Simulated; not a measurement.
Relaxation path of O3Si3 (start arrangement: pentagonal pyramid, atoms in the order Si-O-Si-O-Si-O). Calculation: PBE-D3(BJ)/def2-TZVP, restricted.

```xyz
6

Si     1.4666     0.0000    -0.1523
O      0.4532     1.3949    -0.1523
Si    -1.1865     0.8621    -0.1523
O     -1.1865    -0.8621    -0.1523
Si     0.4532    -1.3949    -0.1523
O      0.0000     0.0000     0.7615
```
Charge 0, spin multiplicity 1.

Energy above the end point at the optimiser's evaluations (trial steps that it rejected included):

(evaluation, kcal/mol): (1, 342.34); (2, 152.49); (3, 68.71); (4, 41.06); (5, 34.34); (6, 33.39); (7, 21.92); (8, 20.00); (9, 13.78); (10, 9.44); (11, 4.43); (12, 0.71); (13, 0.02); (14, 0.00); (15, 0.00)

Distances along the way (Å):

| evaluation | Si1–Si5 | Si3–O6 |
|---|---|---|
| 1 | 1.72 | 1.73 |
| 3 | 2.29 | 1.84 |
| 6 | 2.88 | 2.07 |
| 9 | 3.18 | 2.50 |
| 12 | 3.13 | 3.30 |
| 15 | 3.14 | 3.34 |

Outcome: the atoms rearrange to a network that is planar, 6 bonds (3 O with 2 neighbours, 3 Si with 2 neighbours); minimum (D3h). The multiplicity was held at 1; other spin states were not compared, and one may lie lower.
